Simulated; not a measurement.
The gradient vanishes at this geometry of GaI2 (point group C2v).

```xyz
3

Ga     0.7276     0.3174     0.1718
I     -0.7012     1.4562    -1.6406
I     -0.0264    -1.7737     1.4688
```
Charge 0, spin multiplicity 2.

Q: A frequency calculation with B3LYP (VWN5)/def2-TZVP with def2 ECPs, unrestricted follows. What does it show?

A: Minimum. Harmonic wavenumbers (cm⁻¹): 52, 173, 237. At this point <S²> = 0.75. Spin–orbit coupling is left out, which matters for heavy atoms.
